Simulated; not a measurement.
Results of a calculation; reference values are marked as such.
Mt0.25+, 108.75 electrons, occupied as [Rn] 5f14 7s2 6d(up 3.75, down 3) (fractional occupations, a model configuration). Level of theory: scalar-relativistic Kohn-Sham, BLYP, spin-polarised, spherical densities, point nucleus (a radial shooting solver on a logarithmic mesh with Libxc functionals).

Normalised radial functions P(r) = r R(r), r in bohr:

```
   r/bohr * 5f up (the largest magnitude, 1.13, reaches the edge; | marks zero)
0.0007405                             *
 0.001178                             *
 0.001888                             *
 0.003003                             *
 0.004814                             *
 0.007656                             *
  0.01227                             *
  0.01952                             *
   0.0313                             |*
  0.04978                             | *
   0.0798                             |      *
   0.1269                             |             *
   0.2035                             |               *
   0.3236                            *|
   0.5188   *                         |
   0.8251  *                          |
    1.323                 *           |
    2.104                           * |
    3.373                             *
    5.364                             *
      8.6                             *
```

5f up: eigenvalue -52.082 eV, 1 radial node at r = 0.316 bohr, <r> = 0.776 bohr, 90 % of the charge inside 1.18 bohr.

The calculation behind this took 0.41 s on one thread (processor not recorded).
